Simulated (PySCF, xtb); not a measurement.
C₄H₉O, SMILES CCCC[O], multiplicity 2. One conformer was computed; it need not be the lowest.

Harmonic wavenumbers (cm⁻¹) from GFN2-xTB (xtb) at its own minimum, in rising order: 87, 97, 231, 233, 335, 479, 539, 789, 891, 906, 979, 1025, 1081, 1093, 1124, 1184, 1220, 1258, 1267, 1286, 1329, 1346, 1413, 1467, 1489, 1498, 1503, 2535, 2635, 2965, 2977, 2993, 2995, 3029, 3037, 3040.

Question: What does PySCF with TPSSh-D3(BJ)/def2-SVP give at its own minimum? (The exact figures need the calculation; the answer reports its results.)

Answer: 94, 141, 233, 252, 339, 516, 584, 752, 852, 875, 956, 1020, 1059, 1095, 1118, 1194, 1250, 1296, 1317, 1340, 1346, 1400, 1411, 1473, 1487, 1492, 1501, 2864, 2931, 3018, 3023, 3026, 3063, 3080, 3106, 3113. Paired by order, the mean absolute difference is 45 cm⁻¹ and the zero-point energies are 74.8 and 76.6 kcal/mol.
